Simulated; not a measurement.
Isolated molecules relaxed with PBE0-D4/def2-TZVP; ΔE leaves out vibrations. CCSD(T)/CBS is the MP2 limit (def2-TZVPP, def2-QZVPP) plus CCSD(T) − MP2 in def2-TZVPP, frozen cores. This one scheme is used for every species. Functionals use def2-TZVPP. Elements past krypton have def2 core potentials. For W outer-core shells are correlated without core-valence functions, which leaves a few kJ/mol of doubt a bond. Each species was taken in one conformer, which may not be the lowest.

Consider the ligand exchange at a W–N bond: `[CH3][W]([NH2])(=[S])=[S]` + HCl → `[CH3][W](=[S])(=[S])[Cl]` + NH₃.

`[CH3][W]([NH2])(=[S])=[S]`:

```xyz
10

C    -1.156    1.031    0.024
W     0.691    0.066    0.336
N     0.584   -1.618   -0.576
S     2.155    1.349   -0.518
S     0.863   -0.170    2.441
H    -1.160    2.003    0.522
H    -1.320    1.182   -1.046
H    -1.966    0.422    0.435
H     0.352   -2.488   -0.116
H     0.957   -1.777   -1.501
```

HCl:

Cartesian coordinates in Å:
```
Cl 0.463 -0.340 0.281
H -0.463 0.340 -0.281
```

`[CH3][W](=[S])(=[S])[Cl]`:

Cartesian coordinates in Å:
```
C -0.764 -0.234 -0.805
W 0.647 0.198 0.674
S -0.190 1.823 1.735
S 0.670 -1.528 1.894
Cl 2.637 0.664 -0.266
H -0.850 0.641 -1.458
H -1.748 -0.469 -0.397
H -0.402 -1.096 -1.377
```

NH₃:

Z-matrix (Å, degrees):
```
N
H 1 1.013
H 1 1.013 2 107.1
H 1 1.013 2 107.1 3 -114.5
```

| species | r2SCAN-D4 energy (Eh) |
| --- | --- |
| `[CH3][W]([NH2])(=[S])=[S]` | -959.51142 |
| HCl | -460.78592 |
| `[CH3][W](=[S])(=[S])[Cl]` | -1363.76578 |
| NH₃ | -56.54866 |

**Question.** Work out ΔE.

**Answer.** ΔE = (-1363.76578) + (-56.54866) − (-959.51142) − (-460.78592) = -0.01710 Eh = -44.9 kJ/mol. CCSD(T)/CBS gives -42.1 kJ/mol.

Largest T1 diagnostic among the species: 0.022, so the coupled-cluster value is less sure than usual.

Leaving LDA and LC-ωPBE aside and taking each functional with its dispersion term where it has one, the values, not all of them listed here, spread over 12.8 kJ/mol, from PBE-QIDH to CAM-B3LYP-D4. LDA lies +7.3 kJ/mol from PBE without D4. At CCSD(T), def2-SVP lies +7.6 kJ/mol from the extrapolated value and def2-TZVPP +2.9 kJ/mol.

Wall-clock times of runs on species here (2 to 10 atoms): PBE0-D4/def2-TZVPP single point (4 runs), 0.2 to 5.5 s each on 2 to 4 threads; LC-wPBE/def2-TZVPP single point (3 runs), 0.75 to 4.2 s each on 2 to 4 threads; r2SCAN-D4/def2-TZVPP single point (4 runs), 0.6 to 8.5 s each on 2 to 4 threads; CCSD(T)/def2-SVP single point (4 runs), 0.1 to 15 s each on 2 to 4 threads; MP2/def2-QZVPP single point (2 runs), 23 to 28 s each on 4 threads; CCSD(T)/def2-TZVPP single point (4 runs), 0.25 s to 6.1 min each on 2 to 4 threads. They ran on various AMD EPYC and Arm Neoverse processors (where recorded). Some hosts were shared with other jobs. The program was a development build.
